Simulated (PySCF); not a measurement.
**From a computed spectrum to the compound**

A species of 8 atoms with charge 2 has these harmonic modes (PBE, small Gaussian bases with core potentials, PySCF 2.14.0):

```tsv
cm⁻¹	km/mol	symmetry
50	5.3	a''
122	21.7	a''
270	11.1	a'
353	21.5	a'
482	2.7	a'
574	1.1	a''
743	125.9	a'
914	2.0	a'
940	21.0	a'
976	23.0	a''
1228	221.0	a'
1286	62.4	a'
1328	25.2	a''
1350	72.8	a'
1466	439.9	a'
2938	174.5	a'
2994	57.3	a''
3126	32.6	a'
```

Problem. Which species is it, and in which structure?

Solution. [Tb(MeCOO)]2+ (singlet in the valence; each metal's 4f electrons, 8 of them, lie in its core potential, out of spins and levels):
```xyz
8

Tb    0.0084    0.0000   -0.6868
O     1.0818    0.0000    1.1353
O    -1.1152    0.0000    1.1113
C    -0.0272    0.0000    1.8575
C    -0.0410    0.0000    3.3130
H    -1.0702    0.0000    3.7147
H     0.5411   -0.8793    3.6824
H     0.5411    0.8793    3.6824
```
Ideal gas at 298.15 K and 1 bar: S = 357.7 J/(mol K), Cp = 84.9 J/(mol K), H − H(0 K) = 17.9 kJ/mol (rigid rotor, harmonic modes, spin degeneracy alone, that of the 4f electrons in the core included; the modes under 60 cm⁻¹ make these uncertain). An lcecp potential fixes the number of 4f electrons, so in runs with it no electron can move into or out of that shell.
 Other answers can fit too; this one was computed.

Cost: the PySCF run behind this (8 atoms in its input) took 3.5 min (wall time) on 2 threads of Arm Neoverse V1. The host was shared, so the time is rough.
